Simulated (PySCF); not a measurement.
Intended: H$_{6}$NSi$_{2}$ (SMILES [SiH3][N][SiH3]), doublet, at a GFN2-xTB geometry, HF/def2-SVP (PySCF).

The PySCF input:
```python
from pyscf import gto, scf

mol = gto.M(
    atom='''
Si    1.667041   -0.215645    0.063409
N     0.000000    0.000000    0.000000
Si   -1.667041    0.215645   -0.063409
H     2.071340   -1.106991   -1.032411
H     2.319730    1.092646   -0.082019
H     2.018212   -0.814746    1.358220
H    -2.290779   -0.603350    0.984911
H    -2.148902   -0.203873   -1.386509
H    -1.969601    1.636313    0.157808
''',
    basis='def2-svp',
    charge=1,
    spin=1,
    verbose=4,
)

mf = scf.UHF(mol)
mf.kernel()
```

The log (banner, timings and long lists left out):

```
Traceback (most recent call last):
  File "input.py", line 3, in <module>
  File "site-packages/pyscf/gto/mole.py", line 119, in M
  File "site-packages/pyscf/gto/mole.py", line 2604, in build
  File "site-packages/pyscf/gto/mole.py", line 2392, in nelec
RuntimeError: Electron number 40 and spin 1 are not consistent
Note mol.spin = 2S = Nalpha - Nbeta, not 2S+1
```

### Question
Why isn't this the intended calculation, and what should change?

### Answer
The charge was typed as 1. The program stops before any SCF cycle: `RuntimeError: Electron number 40 and spin 1 are not consistent`. Mend: charge=0.
```diff
     basis='def2-svp',
-    charge=1,
+    charge=0,
     spin=1,
```
The mended run converges to -635.55833 Eh.
